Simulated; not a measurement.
Results of a calculation; reference values are marked as such.
At53+, configuration [Ar] 3d10 4s2 4p2.

Code: a radial shooting solver on a logarithmic mesh with Libxc functionals. Model: Dirac Kohn-Sham, PBE, spin-unpolarised, spherical densities, finite nucleus; open shells fill j = l - 1/2 first; Fermi nuclear charge, rms radius 5.5391 fm.

Energy parts (hartree):
total: -20765.7994
kinetic: 24850.2488
electron-nucleus: -49039.8700
Hartree: 3723.7969
exchange-correlation: -299.9750

Orbitals (lengths in bohr, moments of r in powers of bohr):
orbital  occ.  eigenvalue (hartree)  <1/r>
1s1/2       2             -3624.729  107.1
2s1/2       2             -744.3383  26.72
2p1/2       2             -720.6961  26.67
2p3/2       4             -624.8208  20.84
3s1/2       2             -257.7341  9.964
3p1/2       2             -247.2633  9.874
3p3/2       4             -224.7630  8.348
3d3/2       4             -208.1307  8.229
3d5/2       6             -203.3239  7.898
4s1/2       2             -125.4460  4.838
4p1/2       2             -120.8613  4.767
4p3/2       0             -113.1841  4.237

The highest occupied level is 4p1/2 at -3288.8 eV. For comparison, the ionisation energy in NIST's Atomic Spectra Database is 3312 eV (theoretical). In exact Kohn-Sham theory the highest level is minus the ionisation energy, but local and semilocal functionals leave it too shallow, through self-interaction and a potential that decays too fast; potentials with the right tail come closer. The electron density at the nucleus is 3.512e+06 e/bohr^3.

Beside tabulated values, note that spin-unpolarised runs miss the spin-polarisation part of the exchange energy of open shells.

The run behind this took 0.08 s of wall time on one thread (processor not recorded).
